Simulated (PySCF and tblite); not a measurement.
Results of a calculation; reference values are marked as such.
5 regioisomers of C₈H₆S₂:

```json
{"isomer": "A", "SMILES": "[SH:1][c:2]1[cH:3][cH:4][c:5]2[cH:6][cH:7][s:8][c:9]2[cH:10]1"}
{"isomer": "B", "SMILES": "[SH:1][c:2]1[cH:3][cH:4][c:5]2[s:6][cH:7][cH:8][c:9]2[cH:10]1"}
{"isomer": "C", "SMILES": "[SH:1][c:2]1[cH:3][s:4][c:5]2[cH:6][cH:7][cH:8][cH:9][c:10]12"}
{"isomer": "D", "SMILES": "[SH:1][c:2]1[cH:3][cH:4][cH:5][c:6]2[cH:7][cH:8][s:9][c:10]12"}
{"isomer": "E", "SMILES": "[SH:1][c:2]1[cH:3][c:4]2[cH:5][cH:6][cH:7][cH:8][c:9]2[s:10]1"}
```

Each isomer is a Boltzmann average at 298.15 K over at most 4 conformers: GFN2-xTB geometries, energies B3LYP/def2-SVP (D3(BJ) added where defined), GFN2-xTB thermal terms. Programs: PySCF with density fitting and tblite.

(1) Rank the isomers by free energy at 298.15 K.

The minima are those of GFN2-xTB; planar forms about aryl–S or allylic bonds may be saddles in DFT.

Answers

(1) 
```csv
isomer,ΔG (kcal/mol),"ΔE, lowest conformer",conformers,largest weight %,rms dipole (D)
D,0.0,0.0,2,56,1.30
A,0.7,0.7,2,50,1.27
C,0.7,0.6,2,57,0.84
B,0.8,0.8,2,50,1.05
E,1.3,1.2,2,70,0.79
```

The run behind this (16 atoms in its input) needed 9.3 min of wall time on one thread of Arm Neoverse V1, with a peak memory of 0.92 GiB. The host was shared with other jobs.
